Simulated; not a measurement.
Reactions of CH4Cl2OSi, SMILES `CO[SiH](Cl)Cl`.

Program: an electronic-structure code. Geometries: PBE0-D4/def2-TZVP. ΔE: electronic, gas phase. CCSD(T)/CBS adds triple-zeta CCSD(T) − MP2 to the extrapolated MP2 energy (def2 sets, frozen cores). This one scheme is used for every species. DFT in def2-TZVPP. No spin–orbit coupling; open shells (•) take unrestricted orbitals. Each species was taken in one conformer, which may not be the lowest.

| reaction | CCSD(T)/CBS(def2) (kcal/mol) |
| --- | --- |
| `CO[SiH](Cl)Cl` + H₂S → `S[SiH](Cl)Cl` + CH₃OH | ? |
| `CO[SiH](Cl)Cl` → `[CH2]` (triplet) + `O[SiH](Cl)Cl` | 91.7 |
| `CO[SiH](Cl)Cl` → `C[O]`• + `Cl[SiH]Cl`• | 125.2 |
| `CO[SiH](Cl)Cl` + H₂S → `CO[SiH](S)Cl` + HCl | 11.2 |
| `CO[SiH](Cl)Cl` + `[NH2][AlH][OH]` → `C[O][AlH][NH2]` + `O[SiH](Cl)Cl` | 2.8 |
| `CO[SiH](Cl)Cl` → `CO[Si]Cl` + HCl | ? |
| `CO[SiH](Cl)Cl` → Cl₂ + `CO[SiH]` | 136.5 |
| `CO[SiH](Cl)Cl` + H₂O → `O[SiH](Cl)Cl` + CH₃OH | 2.2 |
| `CO[SiH](Cl)Cl` → `Cl[Si]Cl` + CH₃OH | 62.9 |
| `CO[SiH](Cl)Cl` → `[CH3]`• + `[O][SiH](Cl)Cl`• | ? |

Task: Fill in the missing values. (Estimate.)

Result: the program gave: `CO[SiH](Cl)Cl` + H₂S → `S[SiH](Cl)Cl` + CH₃OH: +13.7 kcal/mol; `CO[SiH](Cl)Cl` → `CO[Si]Cl` + HCl: +57.2 kcal/mol; `CO[SiH](Cl)Cl` → `[CH3]`• + `[O][SiH](Cl)Cl`•: +106.0 kcal/mol.

Largest T1 diagnostic: 0.019, for `C[O]`•.

Wall-clock times of runs on species here (2 to 10 atoms): PBE0-D4/def2-TZVPP single point (19 runs), 0.2 to 19 s each on 2 to 4 threads; PBE0-D4/def2-TZVP vibrational analysis (17 runs), 0.8 s to 2.3 min each on 2 to 4 threads, plus one NVIDIA H100 GPU for one of the runs. They ran on AMD EPYC 7R13 or Arm Neoverse V1 (where recorded). Some hosts and some GPUs were shared, so the times are rough. The program was a development build.
